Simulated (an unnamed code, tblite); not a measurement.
Removing and adding an electron: Hf₂C₂ (the lowest singlet isomer of a short search). Total charge 0; singlet. Geometry: B3LYP-D4/def2-TZVP. The unnamed code, gas phase; energy differences of separate SCF runs; the oxidised species was run as a doublet alone; the reduced species was run as a doublet alone.

```csv
atom,x (Å),y (Å),z (Å)
Hf1,-0.167,0.002,-1.502
Hf2,-0.724,0.395,1.266
C3,0.024,-1.119,0.164
C4,0.867,0.722,0.072
```

In the def2 sets Hf takes a core potential; there is no spin–orbit coupling. The xTB rows come from tblite. The order of the spin states hangs on the level: the triplet lies 0.35 eV below the singlet at PBE0-D4/def2-TZVP, but 0.19 eV above it at PBE-D4/def2-TZVP. The triplet is doubtful at PBE0-D4/def2-TZVP (⟨S²⟩ 2.37, where a pure state has 2.00). The structure comes from a short search, and lower isomers may exist.

**Question.** Estimate orbital energies and vertical ionisation energies and electron affinities at: GFN1-xTB; GFN2-xTB; PBE-D4/def2-TZVP; PBE-D4/def2-TZVPD; r2SCAN-D4/def2-TZVP; r2SCAN-D4/def2-TZVPD; PBE0-D4/def2-TZVP; PBE0-D4/def2-TZVPD.

**Answer.** 
| level | −HOMO (eV) | vertical IE (eV) | −LUMO (eV) | vertical EA (eV) | HOMO–LUMO gap (eV) | IE − EA (eV) | remarks |
| --- | --- | --- | --- | --- | --- | --- | --- |
| GFN1-xTB | 6.46 | 9.61 | 6.05 | 3.06 | 0.41 | 6.55 | – |
| GFN2-xTB | 8.53 | 11.29 | 8.27 | 5.57 | 0.25 | 5.72 | – |
| PBE-D4/def2-TZVP | 3.96 | 6.14 | 2.54 | – | 1.42 | – | – |
| PBE-D4/def2-TZVPD | 3.98 | – | 2.57 | 0.92 | 1.41 | – | HOMO above zero (-1 doublet) |
| r2SCAN-D4/def2-TZVP | 3.99 | 5.89 | 2.46 | – | 1.53 | – | – |
| r2SCAN-D4/def2-TZVPD | 4.01 | – | 2.48 | 1.07 | 1.52 | – | HOMO above zero (-1 doublet), spin-contaminated (⟨S²⟩ 0.90) (-1 doublet) |
| PBE0-D4/def2-TZVP | 4.52 | 5.96 | 2.07 | – | 2.46 | – | – |
| PBE0-D4/def2-TZVPD | 4.54 | – | 2.11 | 1.06 | 2.43 | – | HOMO above zero (-1 doublet), spin-contaminated (⟨S²⟩ 0.88) (-1 doublet) |

   A HOMO above zero means that the electron is unbound at that level or that self-interaction error raises the level; the energy of removing that electron tells which. Raw xTB energy differences between charge states are shifted by several eV; the methods need an empirical correction for them.

Time and hardware: timed runs behind this (inputs of 4 atoms), wall time on Arm Neoverse N1. Of these: PBE0-D4/def2-TZVP single point in the unnamed code (2 runs), 2.7 to 5.5 s each on 4 threads; PBE0-D4/def2-TZVPD single point in the unnamed code (2 runs), 3.1 to 8.5 s each on 4 threads; r2SCAN-D4/def2-TZVPD single point in the unnamed code (2 runs), 6.5 to 17 s each on 4 threads. The hosts were shared, and the unnamed code was a development build.
